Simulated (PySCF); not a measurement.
Computed IR spectrum (relative IR intensity) of a molecule C3H2F2O2. Coordinates come from a PBE-D3(BJ)/def2-SVP optimisation. Other conformers were not sampled. The numbers are results of PBE-D3(BJ)/def2-SVP (PySCF), not measurements. Harmonic, unscaled wavenumbers; measured fundamentals usually lie a few per cent lower.

ν (cm⁻¹): 734 (w), 887 (w), 954 (vw), 1239 (m), 1244 (vs), 1298 (m), 1339 (w), 1793 (m) (against the strongest line: vs over 80 %, s over 45 %, m over 15 %, w over 4 %, vw less)

Task: Which structure fits?
A. C=C1OC(F)(F)O1
B. FC(F)=C1OCO1
C. FC1=C(F)OCO1
D. FC1(F)OC=CO1

Result: A, C=C1OC(F)(F)O1
